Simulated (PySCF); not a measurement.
**Computed vibrations of [Eu(Cp)2]+**

[Eu(Cp)2]+ (singlet in the valence; each metal's 4f electrons, 6 of them, lie in its core potential, out of spins and levels). PySCF 2.14.0, RKS PBE0, Eu lcecp-1-SVP with ECP52, C def2-SVP, H def2-SVP; non-relativistic Hamiltonian with scalar-relativistic core potentials where named; density fitting; no spin-orbit coupling. Central differences of gradients.

```xyz
21

Eu    0.0000    0.0000    0.0000
C     0.0000    1.2073    2.3779
C    -1.1482    0.3731    2.3779
C    -0.7096   -0.9767    2.3779
C     0.7096   -0.9767    2.3779
C     1.1482    0.3731    2.3779
H     0.0000    2.2980    2.4354
H    -2.1855    0.7101    2.4354
H    -1.3507   -1.8591    2.4354
H     1.3507   -1.8591    2.4354
H     2.1855    0.7101    2.4354
C     0.0000   -1.2073   -2.3779
C    -1.1482   -0.3731   -2.3779
C    -0.7096    0.9767   -2.3779
C     0.7096    0.9767   -2.3779
C     1.1482   -0.3731   -2.3779
H     0.0000   -2.2980   -2.4354
H    -2.1855   -0.7101   -2.4354
H    -1.3507    1.8591   -2.4354
H     1.3507    1.8591   -2.4354
H     2.1855   -0.7101   -2.4354
```

Run from Python with OMP_NUM_THREADS=4. Where DIIS fails, smearing, a level shift and second-order steps follow.
It took 3.4 min on 4 threads of Arm Neoverse V1 (shared host).

What are the harmonic wavenumbers and infrared intensities?

Modes are labelled in D5d; negative numbers are unstable modes, those under 60 cm⁻¹ near the noise; a finer grid moves soft modes by up to 10 cm⁻¹.
```
cm⁻¹  km/mol  symmetry
 -67       –       e1u
 -67       –       e1u
 -22       –       a1u
 246     0.0       e1u
 246     0.0       e1u
 251     0.0       a1g
 266     0.0       e1g
 266     0.0       e1g
 305    81.7       a2u
 609     0.0       e2u
 609     0.0       e2u
 620     0.0       e2g
 620     0.0       e2g
 822   374.1       a2u
 826     0.0       a1g
 833     0.0       e1g
 833     0.0       e1g
 834    11.0       e1u
 834    11.0       e1u
 846     0.0       e2u
 846     0.0       e2u
 849     0.0       e2g
 849     0.0       e2g
 924     0.0       e2u
 924     0.0       e2u
 930     0.0       e2g
 930     0.0       e2g
1033     0.0       e1g
1033     0.0       e1g
1033    48.7       e1u
1033    48.7       e1u
1074     0.0       e2u
1074     0.0       e2u
1077     0.0       e2g
1077     0.0       e2g
1158     6.3       a2u
1159     0.0       a1g
1273     0.0       a2g
1273     0.0       a1u
1427     0.0       e2u
1427     0.0       e2u
1433     0.0       e2g
1433     0.0       e2g
1479     5.1       e1u
1479     5.1       e1u
1481     0.0       e1g
1481     0.0       e1g
3232     0.0       e2u
3232     0.0       e2u
3232     0.0       e2g
3232     0.0       e2g
3245    24.3       e1u
3245    24.3       e1u
3246     0.0       e1g
3246     0.0       e1g
3256     6.5       a2u
3256     0.0       a1g
```

Is this a minimum?

No: 2 unstable (and 1 more above −25 cm⁻¹, within the noise); the lowest moves the atoms so:
```
Eu   0.12  0.07  0.00
C   -0.14 -0.08  0.07
C   -0.14 -0.08 -0.09
C   -0.14 -0.08 -0.13
C   -0.14 -0.08  0.01
C   -0.14 -0.08  0.14
H   -0.14 -0.09  0.14
H   -0.14 -0.09 -0.17
H   -0.14 -0.09 -0.24
H   -0.14 -0.09  0.02
H   -0.14 -0.09  0.26
C   -0.14 -0.08  0.07
C   -0.14 -0.08  0.14
C   -0.14 -0.08  0.01
C   -0.14 -0.08 -0.13
C   -0.14 -0.08 -0.09
H   -0.14 -0.09  0.14
H   -0.14 -0.09  0.26
H   -0.14 -0.09  0.02
H   -0.14 -0.09 -0.24
H   -0.14 -0.09 -0.17
```

An lcecp potential fixes the number of 4f electrons, so in runs with it no electron can move into or out of that shell.
